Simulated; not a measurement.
Values are calculated unless marked as measured or tabulated.
Se III, 32 electrons, occupied as [Ar] 3d10 4s1.75 4p2 5p0.25 (fractional occupations, a model configuration).

Code: a radial shooting solver on a logarithmic mesh with Libxc functionals. Model: Dirac Kohn-Sham, SOGGA, spin-unpolarised, spherical densities, finite nucleus; open shells fill j = l - 1/2 first; Fermi nuclear charge, rms radius 4.14 fm.

Energy parts (hartree):
part                       energy
total                 -2426.79496
kinetic                2484.99282
electron-nucleus      -5833.77959
Hartree                1007.24400
exchange-correlation    -85.25218

Orbitals (lengths in bohr, moments of r in powers of bohr; r(max) is where P^2 peaks):
orbital,occ.,eigenvalue (hartree),<r^4>,r(max),<r^2>,small-component weight
1s1/2,2,-459.9480,0.00001766,0.02881,0.002619,1.52e-02
2s1/2,2,-59.89561,0.003551,0.1646,0.04527,2.98e-03
2p1/2,2,-53.84100,0.002458,0.1296,0.03489,2.97e-03
2p3/2,4,-52.30799,0.002647,0.1327,0.03635,2.90e-03
3s1/2,2,-8.73189,0.2303,0.5026,0.3797,7.06e-04
3p1/2,2,-6.66079,0.2706,0.4948,0.3981,6.55e-04
3p3/2,4,-6.44480,0.2905,0.5034,0.4125,6.37e-04
3d3/2,4,-2.87040,0.5302,0.4507,0.4885,5.15e-04
3d5/2,6,-2.83738,0.5447,0.4534,0.4951,5.10e-04
4s1/2,1.75,-1.43219,15.79,1.468,3.201,1.11e-04
4p1/2,2,-0.99251,29.79,1.664,4.317,8.45e-05
4p3/2,0,-0.97287,31.57,1.690,4.447,8.24e-05
5s1/2,0,-0.44058,533.0,3.813,19.25,2.61e-05
4d3/2,0,-0.42384,211.7,2.510,11.13,3.69e-05
4d5/2,0,-0.42242,214.6,2.521,11.21,3.68e-05
5p1/2,0.25,-0.33717,1055,4.555,27.12,1.97e-05
5p3/2,0,-0.33351,1097,4.610,27.69,1.94e-05
4f5/2,0,-0.17556,3365,5.742,46.95,6.83e-06
4f7/2,0,-0.17556,3365,5.742,46.95,6.83e-06

The highest occupied level is 5p1/2 at -9.175 eV. The configuration is held as typed, so some empty levels lie below it. The density falls to 0.001 e/bohr^3 at r = 3.66 bohr.

Cost: the calculation behind this took 0.12 s of wall time on one thread of Intel Xeon Platinum 8375C. The host was shared, so the time is rough.
